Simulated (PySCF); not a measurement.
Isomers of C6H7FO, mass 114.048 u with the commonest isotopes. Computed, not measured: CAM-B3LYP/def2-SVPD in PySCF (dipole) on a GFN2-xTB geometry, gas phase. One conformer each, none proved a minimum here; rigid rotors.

Question: Order these by out-of-plane moment Σ m c² = (Ia + Ib − Ic)/2, largest first.
A. `[CH:1]#[C:2]/[C:3]([CH3:4])=[C:5](\[F:6])[O:7][CH3:8]` with C3–C5–O7–C8 180°
B. `[CH2:1]=[C:2]([CH3:3])[CH2:4][C:5]([F:6])=[C:7]=[O:8]` with C1–C2–C4–C5 -103°, C2–C4–C5–F6 -79°
C. `[CH2:1]=[CH:2][C@@H:3]1[CH2:4][C:5]([F:6])=[CH:7][O:8]1` with C1–C2–C3–C4 -114°

Answer: B (26.83 u·Å²), C (18.81 u·Å²), A (3.17 u·Å²).

Question: Order these by radius of gyration √(Σ m r²/M), largest first.
A. `[CH2:1]=[CH:2][C@@H:3]1[CH2:4][C:5]([F:6])=[CH:7][O:8]1` with C1–C2–C3–C4 -114°
B. `[CH2:1]=[C:2]([CH3:3])[CH2:4][C:5]([F:6])=[C:7]=[O:8]` with C1–C2–C4–C5 -103°, C2–C4–C5–F6 -79°
C. `[F:1][CH2:2][C:3]1=[CH:4][CH2:5][CH:6]=[CH:7][O:8]1` with F1–C2–C3–C4 0°

Answer: B (2.089 Å), A (2.051 Å), C (1.989 Å).

Question: Order these by rotational constant C, smallest first.
A. `[F:1][CH2:2][C:3]1=[CH:4][CH2:5][CH:6]=[CH:7][O:8]1` with F1–C2–C3–C4 0°
B. `[CH2:1]=[C:2]([CH3:3])[CH2:4][C:5]([F:6])=[C:7]=[O:8]` with C1–C2–C4–C5 -103°, C2–C4–C5–F6 -79°
C. `[CH:1]#[C:2]/[C:3]([CH3:4])=[C:5](\[F:6])[O:7][CH3:8]` with C3–C5–O7–C8 180°
D. `[CH2:1]=[CH:2][C@@H:3]1[CH2:4][C:5]([F:6])=[CH:7][O:8]1` with C1–C2–C3–C4 -114°

Answer: C (1039 MHz), B (1074 MHz), D (1097 MHz), A (1128 MHz).

| SMILES | point group | Ia (u·Å²) | Ib (u·Å²) | Ic (u·Å²) | κ | μa (D) | μb (D) | μc (D) |
| --- | --- | --- | --- | --- | --- | --- | --- | --- |
| C=C[C@@H]1CC(F)=CO1 | C1 | 97.56 | 400.94 | 460.88 | -0.92 | 1.37 | 0.77 | 0.38 |
| C=C(C)CC(F)=C=O | C1 | 164.14 | 360.23 | 470.71 | -0.67 | 1.56 | 0.13 | 0.86 |
| C#C/C(C)=C(\F)OC | Cs | 130.92 | 361.69 | 486.28 | -0.75 | 2.05 | 0.38 | 0.00 |
| FCC1=CCC=CO1 | Cs | 108.90 | 345.33 | 447.88 | -0.81 | 1.49 | 0.28 | 0.00 |

Run times: 4 timed runs behind this (TDDFT CAM-B3LYP/def2-SVPD; inputs of 15 atoms) took 56 to 82 s of wall time each, on one thread of Arm Neoverse N1 or Arm Neoverse V2. The hosts were shared, so the times are rough.
